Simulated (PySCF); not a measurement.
C7H11NO.
Atom-mapped SMILES: `[NH2:1][C:2](=[O:3])[C@@H:4]1[CH2:5][CH:6]=[CH:7][CH2:8][CH2:9]1` (hydrogens: H10, H11 on N1; H12 on C4; H13, H14 on C5; H15 on C6; H16 on C7; H17, H18 on C8; H19, H20 on C9)

Method: PySCF, PBE0-D3(BJ)/def2-SVP geometry optimisation, gas phase; density fitting, grid level 1; the optimiser is geomeTRIC in internal coordinates, started from a GFN2-xTB structure.

Geometry at step 0:
```
atom  x, y, z in Å
N1      2.9174   -0.0526    0.3473
C2      1.9347    0.0653   -0.5786
O3      2.1592    0.4477   -1.7041
C4      0.5471   -0.2898   -0.0621
C5     -0.3368   -0.7829   -1.2075
C6     -1.7881   -0.7725   -0.8485
C7     -2.2807   -0.1608    0.2151
C8     -1.4332    0.6105    1.1804
C9     -0.0819    0.9611    0.5645
H10     3.8565    0.2072    0.0943
H11     2.7359   -0.3445    1.2903
H12     0.6307   -1.0667    0.7048
H13    -0.1668   -0.1416   -2.0785
H14    -0.0386   -1.7940   -1.4975
H15    -2.4407   -1.3046   -1.5269
H16    -3.3386   -0.1998    0.4340
H17    -1.2885    0.0128    2.0877
H18    -1.9537    1.5241    1.4775
H19     0.5811    1.3839    1.3237
H20    -0.2201    1.7081   -0.2191
```

**Question.** What forces act on the atoms?

**Answer.** 
```json
{"atom": "N1", "Fx (eV/Å)": "0.078", "Fy (eV/Å)": "-0.011", "Fz (eV/Å)": "0.079"}
{"atom": "C2", "Fx (eV/Å)": "0.026", "Fy (eV/Å)": "-0.252", "Fz (eV/Å)": "0.312"}
{"atom": "O3", "Fx (eV/Å)": "-0.083", "Fy (eV/Å)": "0.131", "Fz (eV/Å)": "-0.410"}
{"atom": "C4", "Fx (eV/Å)": "-0.053", "Fy (eV/Å)": "0.481", "Fz (eV/Å)": "-0.681"}
{"atom": "C5", "Fx (eV/Å)": "-0.073", "Fy (eV/Å)": "0.108", "Fz (eV/Å)": "0.554"}
{"atom": "C6", "Fx (eV/Å)": "0.559", "Fy (eV/Å)": "-0.220", "Fz (eV/Å)": "-0.477"}
{"atom": "C7", "Fx (eV/Å)": "0.002", "Fy (eV/Å)": "0.384", "Fz (eV/Å)": "0.710"}
{"atom": "C8", "Fx (eV/Å)": "0.258", "Fy (eV/Å)": "0.002", "Fz (eV/Å)": "-0.556"}
{"atom": "C9", "Fx (eV/Å)": "-0.276", "Fy (eV/Å)": "-0.556", "Fz (eV/Å)": "0.357"}
{"atom": "H10", "Fx (eV/Å)": "0.193", "Fy (eV/Å)": "0.094", "Fz (eV/Å)": "-0.082"}
{"atom": "H11", "Fx (eV/Å)": "-0.064", "Fy (eV/Å)": "-0.099", "Fz (eV/Å)": "0.222"}
{"atom": "H12", "Fx (eV/Å)": "0.018", "Fy (eV/Å)": "-0.209", "Fz (eV/Å)": "0.225"}
{"atom": "H13", "Fx (eV/Å)": "0.165", "Fy (eV/Å)": "0.098", "Fz (eV/Å)": "-0.273"}
{"atom": "H14", "Fx (eV/Å)": "0.117", "Fy (eV/Å)": "-0.262", "Fz (eV/Å)": "-0.173"}
{"atom": "H15", "Fx (eV/Å)": "-0.410", "Fy (eV/Å)": "-0.216", "Fz (eV/Å)": "-0.258"}
{"atom": "H16", "Fx (eV/Å)": "-0.530", "Fy (eV/Å)": "-0.095", "Fz (eV/Å)": "0.005"}
{"atom": "H17", "Fx (eV/Å)": "0.008", "Fy (eV/Å)": "-0.084", "Fz (eV/Å)": "0.354"}
{"atom": "H18", "Fx (eV/Å)": "-0.159", "Fy (eV/Å)": "0.249", "Fz (eV/Å)": "0.180"}
{"atom": "H19", "Fx (eV/Å)": "0.201", "Fy (eV/Å)": "0.172", "Fz (eV/Å)": "0.156"}
{"atom": "H20", "Fx (eV/Å)": "0.025", "Fy (eV/Å)": "0.286", "Fz (eV/Å)": "-0.246"}
```

The largest, 0.84 eV/Å, acts on C4; the rms over all components is 0.289 eV/Å. The forces sum to zero within rounding, as they must for an isolated molecule in no field.

**Question.** Give the force on C4 in Eh/bohr and in nN.

**Answer.** 0.835 eV/Å ÷ 51.422 = 0.01625 Eh/bohr, and 0.835 eV/Å × 1.602 = 1.34 nN.

**Question.** How far is this geometry from the end of the optimisation?

**Answer.** 0.049 eV above it, and 0.034 Å rms away after alignment. The bonds farthest from their final lengths, with half the difference of the two atoms' forces along the bond (positive lengthens):

```
  bond  now (Å)  final (Å)  force along bond (eV/Å)
 C6=C7    1.322      1.338                    +0.72
C7–H16    1.081      1.095                    +0.20
C6–H15    1.081      1.095                    +0.22
C9–H20    1.091      1.103                    +0.49
C8–H17    1.096      1.107                    +0.38
C4–H12    1.095      1.105                    +0.56
```

The angle farthest from its final value is H17–C8–H18, 107.1° against 105.1°.

Of the 6 listed bonds off by 0.010 Å or more, this force points towards the final length in 6.

The cost below is that of the whole optimisation. Cost: about 3 min of CPU time on one thread; the machine was shared, so the figure is rough.
